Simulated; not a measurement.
## Two structures, one formula

The two ends of one reaction step of CH₅F₂Si, doublet (PBE0-D4/def2-TZVP).

A:

H1  (-1.663, 0.106, -0.296)
C2  (-1.279, -0.049, -1.308)
F3  (-0.239, -0.914, -1.248)
F4  (-0.828, 1.130, -1.790)
Si5  (1.193, -0.057, 1.682)
H6  (-2.028, -0.450, -1.996)
H7  (1.224, 1.092, 0.740)
H8  (1.638, 0.349, 3.041)
H9  (1.983, -1.207, 1.176)
(Å)

B:

```xyz
9
angstrom
H -0.4083 -0.0316 1.5212
C -1.5176 -0.1294 -1.6470
F -0.3742 -0.7911 -1.5965
F -1.3271 1.1676 -1.4918
Si 1.0730 0.0291 1.4431
H -2.1481 -0.3927 -2.4966
H 1.4796 1.0667 0.4632
H 1.6192 0.3734 2.7813
H 1.6035 -1.2920 1.0229
```

Program: an electronic-structure code. Basis: def2-TZVPP. Cores are frozen in the correlated methods; orbitals are unrestricted. B3LYP uses VWN-RPA correlation.

Q: Which structure is lower at CCSD(T), and by how much? (To be estimated.)

A: The calculation gives: A, by 52.1 kJ/mol (electronic energy, against the other). By their contacts, A is a complex of CH₂F₂ ([F][CH2][F]) + SiH₃ and B is a complex of CHF₂ ([F][CH][F]) + SiH₄.

All methods give the same order:

```tsv
method	E(B) − E(A) (kJ/mol)
SPW92	55.7
PBE-D4	50.4
BLYP-D4	43.8
r2SCAN-D4	44.2
B97M-V	48.9
PBE0-D4	50.7
B3LYP-D4	45.3
r2SCAN0-D4	44.5
BHLYP-D4	43.3
CAM-B3LYP-D4	43.9
wB97X-V	41.7
wB97M-V	45.2
B2PLYP	46.6
PBE-QIDH	51.5
RPA on PBE	51.9
HF	33.3
MP2	58.0
CCSD	51.3
CCSD(T)	52.1
```

T1 diagnostic: at most 0.015. ⟨S²⟩ of the unrestricted Hartree–Fock references: 0.76 (a pure state has 0.75).

Labels in which every atom is bracketed show which atoms are joined, not bond orders.

For scale, one of the runs: CCSD(T)/def2-TZVPP, 205 basis functions, launched by `dft run in.yaml --threads 8 --pin off --events-out ev --progress --plain --max-ram 19148MiB`. Hardware: 8 CPU threads of an Intel Xeon 6975P-C, shared host. Wall time 31 s; peak host memory 7.8 GiB.
